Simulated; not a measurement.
Reactions of CH₅BO₂Se (`OCOB[SeH]`).

Calculated with an electronic-structure code (gas phase, PBE0-D4/def2-TZVP geometries, no zero-point term in ΔE). CCSD(T)/CBS adds triple-zeta CCSD(T) − MP2 to the extrapolated MP2 energy (def2 sets, frozen cores). This one scheme is used for every species. DFT in def2-TZVPP. B3LYP here is the variant with VWN-RPA as its local correlation; programs differ in this. For Se outer-core shells are correlated without core-valence functions, which leaves a few kJ/mol of doubt a bond. Scalar relativity is left out up to krypton. One conformer a species, not always the lowest.

```
                                                        reaction  B2PLYP (eV)  B3LYP-D4 (eV)  CCSD/CBS(def2) (eV)  r2SCAN-D4 (eV)  CCSD(T)/CBS(def2) (eV)
  `OCOB[SeH]` + `[CH3][AlH][OH]` → `[OH][AlH][BH][SeH]` + `COCO`         2.21           2.18                 2.18            2.21                    2.16
                                `OCOB[SeH]` + H₂ → `BOCO` + H₂Se         0.38           0.42                 0.40            0.52                    0.46
                        `OCOB[SeH]` + SiH₄ → `OCOB[SiH3]` + H₂Se         0.94           0.89                 0.91            0.92                    0.92
            `OCOB[SeH]` + `C[SiH2]F` → `C[SiH](F)[SeH]` + `BOCO`        -0.07          -0.08                -0.09           -0.05                   -0.08
                       `OCOB[SeH]` + `C=N` → `C=NB[SeH]` + `OCO`         0.22           0.18                 0.29            0.17                    0.29
                             `OCOB[SeH]` + H₂ → `B[SeH]` + `OCO`         0.90           0.96                 0.87            0.98                    0.92
                 `OCOB[SeH]` + `C=CN=C` → `C=NB[SeH]` + `C=COCO`         0.56           0.52                 0.62            0.48                    0.63
`OCOB[SeH]` + `F[SiH](F)[SeH]` → `F[Si](F)([SeH])[SeH]` + `BOCO`        -0.01          -0.05                -0.02            0.00                   -0.02
                     `OCOB[SeH]` + `OPO` → `OP(O)[SeH]` + `BOCO`         0.33           0.28                 0.38            0.29                    0.37
                           `OCOB[SeH]` + H–F → `FB[SeH]` + `OCO`        -0.22          -0.18                -0.15           -0.21                   -0.12
```

Largest T1 diagnostic: 0.014, for `[OH][AlH][BH][SeH]`.

Wall times of runs on species here (2 to 12 atoms): PBE0-D4/def2-TZVPP single point (23 runs), 0.05 to 5.5 s each on 2 to 4 threads; B3LYP-D4/def2-TZVPP single point (23 runs), 0.1 to 6 s each on 2 to 4 threads; r2SCAN-D4/def2-TZVPP single point (23 runs), 0.2 to 6.5 s each on 2 to 4 threads; PBE0-D4/def2-TZVP relaxation (23 runs), 0.15 to 93 s each on 2 to 4 threads; CCSD(T)/def2-TZVPP single point (23 runs), 0.1 s to 3.4 min each on 2 to 4 threads, plus one NVIDIA H100 GPU for 2 of the runs; PBE0-D4/def2-TZVP vibrational analysis (19 runs), 0.15 s to 2.5 min each on 2 to 4 threads. They ran on various AMD EPYC, Arm Neoverse and Intel Xeon processors (where recorded). Some hosts and some GPUs were shared, and the program was a development build.
